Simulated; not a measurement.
Two isomers of C3H10BN: A = `CC(C)BN`, B = `CBC(C)N`.

Calculated with an electronic-structure code (gas phase, PBE0-D4/def2-TZVP geometries, no zero-point term in ΔE). CCSD(T)/CBS is the MP2 limit (def2-TZVPP, def2-QZVPP) plus CCSD(T) − MP2 in def2-TZVPP, frozen cores. DFT in def2-TZVPP. B3LYP here is the variant with VWN-RPA as its local correlation; programs differ in this. One conformer a species, not always the lowest.

Task: Which is lower in electronic energy at CCSD(T)/CBS, and by how much? (An estimate is asked.)

Result: The calculation gave: A, by 39.2 kcal/mol.

Task: Give E(B) − E(A) in kcal/mol with PBE0-D4, MP2/def2-TZVPP, PBE-D4, ωB97M-V, r2SCAN-D4, B3LYP, B3LYP-D4. (Estimate.)

Result: the program gave: PBE0-D4 38.5, MP2/def2-TZVPP 40.5, PBE-D4 38.3, ωB97M-V 38.8, r2SCAN-D4 38.7, B3LYP 39.1, B3LYP-D4 38.9. None reverses the order clearly.

Largest T1 diagnostic: 0.010.

In def2-TZVPP, CCSD(T) changes the Hartree–Fock value by +1.1 kcal/mol (the triples alone add +0.3 kcal/mol) and MP2 changes it by +2.0 kcal/mol.

Wall-clock times of runs on species here (15 atoms): PBE-D4/def2-TZVPP single point (2 runs), 3 to 3.4 s each; CCSD(T)/def2-TZVPP single point (2 runs), 14 to 15 min each. They ran on 4 threads of Arm Neoverse V1. The hosts were shared, so the times are rough. The program was a development build.
